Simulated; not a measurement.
Results of a calculation; reference values are marked as such.
Correlation energies from several functionals, in hartree. Species: P3+ [Ne] 3s2; Zn+ [Ar] 3d10 4s1; Si2+ [Ne] 3s2; Ca2+ [Ar]. Level of theory: non-relativistic Kohn-Sham, PBE, spin-polarised, spherical densities, point nucleus (a radial shooting solver on a logarithmic mesh with Libxc functionals). Every spin shell is full or empty, so the densities are truly spherical. Functionals are evaluated on that one density, not self-consistently.

functional       P3+      Zn+      Si2+      Ca2+
PW92         -1.0004  -2.6072  -0.96769   -1.5128
VWN5         -1.0052  -2.6198  -0.97232   -1.5199
Wigner      -0.62903  -1.5241  -0.62339  -0.94684
PBE         -0.44134  -1.3756  -0.43306  -0.74050
P86         -0.50753  -1.5603  -0.49488  -0.84273
PW91        -0.49138  -1.4945  -0.47981  -0.81191
AM05        -0.90128  -2.4022  -0.87136   -1.3773
OP (B88)    -0.49165  -1.3488  -0.47894  -0.76809
revTPSS     -0.45788  -1.3991  -0.45004  -0.76067
r2SCAN      -0.45128  -1.3992  -0.44158  -0.73168
B95         -0.53688  -1.6468  -0.51736  -0.87940

Time and hardware: 4 timed runs behind this took 0.29 to 0.57 s of wall time each, on one thread (processor not recorded).
